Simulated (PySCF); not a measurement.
**Vertical excitation energies**

Compound: C₇H₈NP.
SMILES: `C=Cc1ncc(C)cp1`

Level of theory: TDDFT wB97X-D/def2-SVPD, vertical, gas phase, core orbitals frozen in the response (PySCF). The structure is a single GFN2-xTB conformer in the gas phase; no vibrational or solvent corrections. GFN2-xTB frequencies show an imaginary mode (32i cm⁻¹), so this geometry is no minimum at that level. Torsions of this conformer, `[CH2:1]=[CH:2][c:3]1[n:4][cH:5][c:6]([CH3:7])[cH:8][p:9]1`: C1–C2–C3–N4 180°.

Question: Predict the UV-vis stick spectrum at this level.

Answer: 

```csv
state,λ (nm),E (eV),f,"main configurations (H = HOMO, L = LUMO)"
S1,331.0,3.75,0.0042,H-1→L (98%)
S2,298.4,4.15,0.066,H→L (90%)
S3,297.7,4.17,0.0021,H-1→L+1 (97%)
S4,274.5,4.52,0.193,"H→L+1 (72%), H-2→L (15%)"
S5,227.1,5.46,0.0086,H-3→L (94%)
S6,214.1,5.79,0.552,"H-2→L (75%), H→L+1 (14%)"
S7,207.2,5.98,0.0004,H-3→L+1 (93%)
S8,199.5,6.22,0.076,"H-2→L+1 (73%), H-4→L (14%)"
```

Triplets, Tamm–Dancoff:

```csv
state,E (eV),λ (nm),"main configurations (H = HOMO, L = LUMO)"
T1,2.69,461.3,H→L (89%)
T2,3.42,362.9,H-1→L (91%)
T3,3.50,354.2,H→L+1 (85%)
```

The lowest singlet comes at 331 nm (361 kJ/mol) in the ultraviolet; it is very weak; its leading configuration is HOMO-1→LUMO (98%). The most intense listed level is S6 at 5.79 eV (214 nm, f = 0.552), 2.05 eV above S1. Löwdin shares by element: HOMO carbon 44% or more, phosphorus 18% (atoms not listed hold the other 38%); LUMO carbon 36% or more, phosphorus 31% (atoms not listed hold the other 32%). The oscillator strengths of these states sum to 0.902; summed over the whole spectrum of an exact calculation they would give the number of electrons, 72 (Thomas–Reiche–Kuhn). Weighted by f, the mean energy of these states is 5.42 eV. Orbital energies (eV): HOMO-3 -10.47, HOMO-2 -9.93, HOMO-1 -8.82, HOMO -8.32, LUMO -0.34, LUMO+1 0.26, LUMO+2 2.22. Only the lowest 8 singlets were computed, as vertical energies without vibronic structure.

Cost: the TDDFT wB97X-D/def2-SVPD run behind this (17 atoms in its input) took 3 min of wall time on one thread (processor not recorded).
